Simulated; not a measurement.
Values are calculated unless marked as measured or tabulated.
Valence configurations of Po3+. Level of theory: Dirac Kohn-Sham, PBE, spin-unpolarised, spherical densities, point nucleus; open shells fill j = l - 1/2 first (a radial shooting solver on a logarithmic mesh with Libxc functionals). Energies are relative to [Hg] 6p1; eigenvalues in eV.

\begin{tabular}{lrrrrrr}
valence & E (eV) & e(4f5/2) & e(4f7/2) & e(5d3/2) & e(5d5/2) & e(6p1/2) \\ \hline
[Hg] 6p1 & 0.000 & -204.54 & -198.56 & -63.568 & -60.082 & -32.348 \\
[Xe] 4f14 5d10 6s1.5 6p1.5 & 5.445 & -205.15 & -199.17 & -64.108 & -60.614 & -32.646 \\
[Xe] 4f14 5d9.5 6s2 6p1.5 & 14.202 & -207.69 & -201.71 & -65.877 & -62.326 & -33.250 \\
[Xe] 4f14 5d10 6p3 & 25.692 & -207.73 & -201.75 & -66.443 & -62.917 & -33.967 \\
[Xe] 4f14 5d9 6s1.5 6p2.5 & 36.731 & -211.85 & -205.86 & -69.067 & -65.438 & -34.641 \\
[Xe] 4f13.5 5d10 6s2 6p1.5 & 85.436 & -215.02 & -208.96 & -67.051 & -63.402 & -33.409 \\
[Xe] 4f13.5 5d9 6s2 6p2.5 & 118.86 & -221.83 & -215.76 & -72.068 & -68.283 & -35.396 \\
[Xe] 4f13 5d10 6s2 6p2 & 175.58 & -225.65 & -219.51 & -70.577 & -66.763 & -34.457 \\
[Xe] 4f13 5d10 6s1.5 6p2.5 & 183.34 & -226.65 & -220.51 & -71.484 & -67.658 & -34.970 \\
[Xe] 4f12.5 5d10 6s2 6p2.5 & 272.60 & -236.84 & -230.61 & -74.534 & -70.551 & -35.725 \\
\end{tabular}

NIST lists [Hg] 6p1 as the ground configuration; this level of theory agrees among the configurations tried. The energies are those of spherical spin-averaged densities, not of single terms.

Timing: 10 timed runs behind this took 0.2 to 0.21 s of wall time each (median 0.2 s), on one thread (processor not recorded).
